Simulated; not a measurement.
Values are calculated unless marked as measured or tabulated.
Q: The mean radii <r> (bohr) of the occupied orbitals of an atom or ion are listed with their occupations. Code: a radial shooting solver on a logarithmic mesh with Libxc functionals. Model: Dirac Kohn-Sham, BLYP, spin-unpolarised, spherical densities, finite nucleus; Fermi nuclear charge, rms radius of each element as measured or else 0.836 A^(1/3) + 0.57 fm.

orbital  occ.      <r>
1s1/2       2  0.01201
2s1/2       2  0.04942
2p1/2       2  0.03945
2p3/2       4  0.05078
3s1/2       2   0.1276
3p1/2       2   0.1190
3p3/2       4   0.1381
3d3/2       4   0.1182
3d5/2       6   0.1237
4s1/2       2   0.2548
4p1/2       2   0.2491
4p3/2       3   0.2764

Name the element and its charge. Open shells, if any, fill j = l - 1/2 first.

A: Z = 100, fermium, charge +65: Fm65+ in [Ar] 3d10 4s2 4p5. The 1s radius gives Z: for a bare nucleus <r> = (2 gamma + 1)/(2Z) with gamma = sqrt(1 - (Z/c)^2), 0.01184 bohr for Z = 100, and screening makes it slightly larger (0.01201 here). The occupations add up to 35, and the charge is Z minus that.

Cost: the calculation behind this took 0.08 s on one thread (processor not recorded).
